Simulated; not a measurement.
The numbers below are computed, except where a source is named.
Co20+, configuration 1s1 2s2 2p3 3p1 (not the ground configuration).

Code: a radial shooting solver on a logarithmic mesh with Libxc functionals. Model: scalar-relativistic Kohn-Sham, PBE, spin-polarised, spherical densities, point nucleus; open shells are filled with parallel spins first.

Energy parts (eV):
total: -21389.323
kinetic: 21696.253
electron-nucleus: -45222.715
Hartree: 2844.301
exchange-correlation: -707.162

Orbitals (lengths in bohr, moments of r in powers of bohr; r(90%) holds 90 % of the orbital's charge):
orbital	occ.	eigenvalue (eV)	r(90%)
1s up	1	-9006.345	0.0986
1s down	0	-8828.547	0.0991
2s up	1	-1862.951	0.360
2s down	1	-1822.984	0.364
2p up	3	-1780.861	0.324
2p down	0	-1729.128	0.330
3s up	0	-745.4944	0.817
3s down	0	-727.5290	0.823
3p up	1	-716.9986	0.796
3p down	0	-696.8850	0.805
3d up	0	-676.2030	0.717
3d down	0	-660.1149	0.722

The highest occupied level is 3p up at -717.00 eV. The configuration is held as typed, so some empty levels lie below it. The density falls to 0.001 e/bohr^3 at r = 1.24 bohr. Spin moment in Bohr magnetons: 5.

Run on one thread of a shared host, so times are rough (Arm Neoverse N1): 0.12 s of CPU time, 0.12 s wall, 13 iterations on 2476 mesh points.
